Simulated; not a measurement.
The numbers below are computed, except where a source is named.
Trend from Mn to Bh: ionisation energy by Delta-SCF between NIST ground configurations, and size. Level of theory: scalar-relativistic Kohn-Sham, PBE, spin-polarised, spherical densities, finite nucleus; open shells are filled with parallel spins first (spin-orbit coupling, left out, can overturn this in heavy ions); Fermi nuclear charge, rms radius of each element as measured or else 0.836 A^(1/3) + 0.57 fm (a radial shooting solver on a logarithmic mesh with Libxc functionals).

species      configuration  configuration of the ion  IE (eV)  NIST (eV)       kind  -e(HOMO) (eV)  outermost  <r> outermost (bohr)  r at 0.001 e/bohr^3 (bohr)
Mn            [Ar] 3d5 4s2              [Ar] 3d5 4s1    7.236      7.434       exp.     4.464 (4s)         4s                  3.28                        4.56
Tc            [Kr] 4d5 5s2              [Kr] 4d5 5s1    6.866      7.119       exp.     4.242 (5s)         5s                  3.51                        4.76
Re       [Xe] 4f14 5d5 6s2         [Xe] 4f14 5d5 6s1    7.657      7.834       exp.     4.806 (6s)         6s                  3.26                        4.69
Bh       [Rn] 5f14 6d5 7s2         [Rn] 5f14 6d4 7s2    9.492        7.7  semi-emp.     5.297 (6d)         7s                  3.01                        4.69

Reference values: NIST Atomic Spectra Database (exp. = measured, semi-emp. = semi-empirical, theory = theoretical value adopted there). Open shells are spherical and high-spin; term and fine-structure splittings are not resolved. Spin-orbit splitting is averaged out at the scalar-relativistic level.

Timing: 8 timed runs behind this took 0.19 to 0.48 s of wall time each (median 0.33 s), on one thread (processor not recorded).
